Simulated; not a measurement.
```yaml
crystal:
  periodic: [false, false, false]
  atoms:
    - {symbol: C, position_ang: [1.144342, -0.591013, 0.636295]}
    - {symbol: N, position_ang: [0.799870, -0.581011, 0.072594]}
    - {symbol: C, position_ang: [0.629650, -1.435546, -0.421423]}
    - {symbol: N, position_ang: [-0.262173, -0.348061, 0.357129]}
    - {symbol: Ga, position_ang: [-0.637649, 0.567391, 0.031270]}
    - {symbol: C, position_ang: [-2.122346, 0.770653, 0.480508]}
    - {symbol: C, position_ang: [-0.080560, 1.341681, -0.823735]}
    - {symbol: H, position_ang: [1.440336, -0.057143, 1.225788]}
    - {symbol: H, position_ang: [1.142047, -1.409517, 1.076433]}
    - {symbol: H, position_ang: [1.958209, -0.687917, 0.490483]}
    - {symbol: H, position_ang: [0.289816, -1.184653, -1.131362]}
    - {symbol: H, position_ang: [0.552463, -1.921674, -0.324044]}
    - {symbol: H, position_ang: [1.380098, -1.277394, -0.897744]}
    - {symbol: H, position_ang: [-0.186924, -0.996621, 0.662100]}
    - {symbol: H, position_ang: [-2.102471, -0.055703, 0.886892]}
    - {symbol: H, position_ang: [-2.573141, 0.820063, -0.016422]}
    - {symbol: H, position_ang: [-1.886636, 1.163846, 0.744098]}
    - {symbol: H, position_ang: [-0.103286, 2.126980, -0.441114]}
    - {symbol: H, position_ang: [-0.510149, 1.730076, -1.428568]}
    - {symbol: H, position_ang: [0.423227, 1.309887, -1.054098]}
basis:
  gaussian: {orbitals: cc-pVTZ-DK}
hamiltonian: {xc: {name: PBE0}}
```

```sh
$ dft run in.yaml --threads 2 --pin off --events-out ev --progress --plain --max-ram 20480MiB --backend cuda --devices 0, --max-vram 18GiB
```

Shortened log:

```
Functional definition: PBE0
2246 factors; their error is unknown
mean field evaluation 1: about -59911.8846 eV, gradient 2.4e2 eV
mean field evaluation 2: about -59576.9544 eV, gradient 4.4e2 eV
mean field evaluation 4: about -59993.9027 eV, gradient 5.6e1 eV
mean field evaluation 8: about -59997.9427 eV, gradient 3.3e-1 eV
mean field evaluation 16: about -59998.1349 eV, gradient 3.5e-4 eV
mean field -59998.13492643 eV, -2204.8907903497 hartree, gradient 7.2e-5 eV, S^2 0.000000; 0 other end points of the search recorded, 0 dependent functions left out
reference -59998.13496106 eV, -2204.8907916225 hartree; 41, 41 occupied and 364, 364 virtual orbitals, 2246 factors
Total energy: -59998.13496106 eV, -2204.8907916225 hartree
Relativity: scalar
```

Problem. Something in this input is off. What?

Solution. The geometry is squeezed to about two thirds of its size. The run converged. The result belongs to that input, not to the molecule as meant.
